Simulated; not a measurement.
Reaction (redistribution): `BN([SiH3])[SiH3]` + `C[O][Hf]([Cl])([Cl])[Cl]` → `[SiH3][O][Hf]([Cl])([Cl])[Cl]` + `BN(C)[SiH3]`

Program: an electronic-structure code. Geometries: PBE0-D4/def2-TZVP. ΔE: electronic, gas phase. CCSD(T)/CBS adds triple-zeta CCSD(T) − MP2 to the extrapolated MP2 energy (def2 sets, frozen cores). Functionals use def2-TZVPP. B3LYP here is the variant with VWN-RPA as its local correlation; programs differ in this. HSE06 is defined as in plane-wave codes. Elements past krypton have def2 core potentials. For Hf outer-core shells are correlated without core-valence functions, which leaves a few kJ/mol of doubt a bond. One conformer a species, not always the lowest.

`BN([SiH3])[SiH3]`:

Z-matrix (Å, degrees):
```
Si
N 1 1.751
H 1 1.486 2 109.8
H 1 1.481 2 108.6 3 120.7
H 1 1.486 2 109.8 3 -118.7
Si 2 1.756 1 120.4 3 59.2
B 2 1.409 1 122.4 3 -120.9
H 6 1.483 2 110.5 1 -119.3
H 6 1.487 2 107.5 1 -0.1
H 6 1.483 2 110.5 1 119.2
H 7 1.198 2 120.6 1 0.0
H 7 1.203 2 119.0 1 -180.0
```

`C[O][Hf]([Cl])([Cl])[Cl]`:

Cartesian coordinates in Å:
```
C -1.554 0.188 -0.737
O -0.300 0.038 -0.142
Hf 1.381 -0.167 0.655
Cl 2.448 1.917 0.679
Cl 1.073 -0.956 2.838
Cl 2.615 -1.706 -0.607
H -1.708 1.233 -1.020
H -1.619 -0.437 -1.631
H -2.336 -0.111 -0.035
```

`[SiH3][O][Hf]([Cl])([Cl])[Cl]`:

```xyz
9

Si   -1.632    0.170   -0.850
O    -0.173    0.020   -0.092
Hf    1.503   -0.156    0.783
Cl    1.587   -2.255    1.802
Cl    3.194    0.045   -0.815
Cl    1.683    1.536    2.381
H    -2.470    1.128   -0.089
H    -2.287   -1.160   -0.892
H    -1.405    0.671   -2.227
```

`BN(C)[SiH3]`:

Z-matrix (Å, degrees):
```
C
N 1 1.458
H 1 1.090 2 109.8
H 1 1.095 2 111.1 3 120.0
H 1 1.095 2 111.1 3 -120.0
Si 2 1.751 1 115.8 3 -180.0
B 2 1.396 1 121.9 3 0.1
H 6 1.488 2 109.3 1 -58.8
H 6 1.488 2 109.3 1 58.7
H 6 1.479 2 109.3 1 180.0
H 7 1.197 2 119.3 1 180.0
H 7 1.200 2 119.3 1 -0.0
```

```
             level  ΔE (kJ/mol)  difference from CCSD(T)/CBS
       LDA (SPW92)        -75.3                          4.5
            PBE-D4        -73.7                          6.1
         revPBE-D4        -73.2                          6.6
           BLYP-D4        -76.1                          3.7
         r2SCAN-D4        -77.4                          2.4
            B97M-V        -78.8                          1.0
           PBE0-D4        -75.1                          4.7
          B3LYP-D4        -77.3                          2.5
        r2SCANh-D4        -77.7                          2.1
        r2SCAN0-D4        -78.1                          1.7
          HSE06-D4        -75.0                          4.8
          BHLYP-D4        -79.0                          0.8
      CAM-B3LYP-D4        -79.1                          0.7
           ωB97X-V        -76.4                          3.4
            B2PLYP        -79.7                          0.1
          PBE-QIDH        -78.0                          1.8
               PBE        -74.5                          5.3
            revPBE        -73.7                          6.1
              BLYP        -77.8                          2.0
            r2SCAN        -77.5                          2.3
              PBE0        -75.8                          4.0
             B3LYP        -78.8                          1.0
           r2SCANh        -77.8                          2.0
           r2SCAN0        -78.2                          1.6
             HSE06        -75.6                          4.2
         CAM-B3LYP        -79.8                          0.0
RPA@PBE/def2-TZVPP        -78.0                          1.8
      MP2/def2-SVP        -76.2                          3.6
     CCSD/def2-SVP        -75.3                          4.5
  CCSD(T)/def2-SVP        -74.8                          5.0
     HF/def2-TZVPP        -80.2                         -0.4
    MP2/def2-TZVPP        -81.0                         -1.2
SCS-MP2/def2-TZVPP        -80.6                         -0.8
   CCSD/def2-TZVPP        -80.4                         -0.6
     HF/def2-QZVPP        -81.0                         -1.2
    MP2/def2-QZVPP        -81.4                         -1.6
SCS-MP2/def2-QZVPP        -81.1                         -1.3
      HF/CBS(def2)        -81.1                         -1.3
     MP2/CBS(def2)        -81.2                         -1.4
    CCSD/CBS(def2)        -80.6                         -0.8
       CCSD(T)/CBS        -79.8                            0
```

Largest T1 diagnostic among the species: 0.014.

At CCSD(T), def2-SVP lies +5.0 kJ/mol from the extrapolated value and def2-TZVPP +0.2 kJ/mol. Leaving LDA and LC-ωPBE aside and taking each functional with its dispersion term where it has one, the values spread over 6.5 kJ/mol, from B2PLYP to revPBE-D4.

CCSD(T)/CBS has its own doubt, a few kJ/mol and more with outer-core shells, so smaller differences from it don't rank the levels.

Wall times of runs on species here (9 to 12 atoms): PBE-D4/def2-TZVPP single point (4 runs), 2.8 to 10 s each on 2 to 4 threads, plus one NVIDIA H100 GPU for one of the runs; CCSD(T)/def2-SVP single point (4 runs), 3.1 to 6 s each on 2 to 4 threads, plus one NVIDIA H100 GPU for 2 of the runs; LC-wPBE/def2-TZVPP single point (3 runs), 4.2 to 13 s each on 2 to 4 threads, plus one NVIDIA H100 GPU for one of the runs; r2SCAN-D4/def2-TZVPP single point (4 runs), 7.5 to 19 s each on 2 to 4 threads, plus one NVIDIA H100 GPU for one of the runs; B97M-V/def2-TZVPP single point (4 runs), 7.5 to 28 s each on 2 to 4 threads, plus one NVIDIA H100 GPU for one of the runs; PBE0-D4/def2-TZVP vibrational analysis (3 runs), 87 s to 3.8 min each on 2 to 4 threads, plus one NVIDIA H100 GPU for one of the runs. They ran on AMD EPYC 7R13 or Arm Neoverse N1 (where recorded). Some hosts and some GPUs were shared, so the times are rough. The program was a development build.
